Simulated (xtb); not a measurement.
xtb input (GFN2-xTB):

```bash
xtb mol.xyz --gfn 2 --sp --chrg 0 --uhf 1
```
mol.xyz:
```
17

C      2.80059054     0.24587637     0.70922342
C      1.56186541     0.66513549     0.00975163
C      0.57205507    -0.50837076    -0.23927506
C     -0.63690644    -0.06567016    -1.00379134
C     -1.88965206     0.02245386    -0.56133176
C     -2.40220536    -0.31909730     0.80332460
H      2.89202742     0.32411461     1.78383050
H      3.58488092    -0.27594533     0.17653885
H      1.03666512     1.43303674     0.58284631
H      1.80533944     1.10706321    -0.96284191
H      0.29999674    -0.95094748     0.71899688
H      1.09756674    -1.28465002    -0.80410270
H     -0.44464534     0.23904354    -2.02938389
H     -2.64183582     0.38094661    -1.25864209
H     -1.61740968    -0.65851757     1.47736110
H     -2.88581117     0.54884458     1.26090534
H     -3.16125713    -1.10495370     0.74708269
```

End of the output:

```
    14   1 H    0.998 --     5 C    0.967
    15   1 H    0.998 --     6 C    0.980
    16   1 H    0.998 --     6 C    0.971
    17   1 H    0.998 --     6 C    0.971
 ---------------------------------------------------------------------------

Topologies differ in total number of bonds
Writing topology from bond orders to xtbtopo.mol

molecular dipole:
                 x           y           z       tot (Debye)
 q only:       -0.196      -0.024       0.024
   full:       -0.219      -0.051       0.037       0.580
molecular quadrupole (traceless):
                xx          xy          yy          xz          yz          zz
Note: The following floating-point exceptions are signalling: IEEE_UNDERFLOW_FLAG IEEE_DENORMAL
normal termination of xtb
 q only:       -0.437      -0.114       0.034      -1.210      -0.297       0.402
  q+dip:        0.134      -1.520      -1.673      -1.892      -0.654       1.538
   full:       -0.356      -0.857      -0.613      -1.608      -0.464       0.969

           -------------------------------------------------
          | TOTAL ENERGY              -18.337513456952 Eh   |
          | GRADIENT NORM               0.016722000298 Eh/α |
          | HOMO-LUMO GAP               3.024715182578 eV   |
           -------------------------------------------------

------------------------------------------------------------------------
------------------------------------------------------------------------
 total:
 SCF:
```
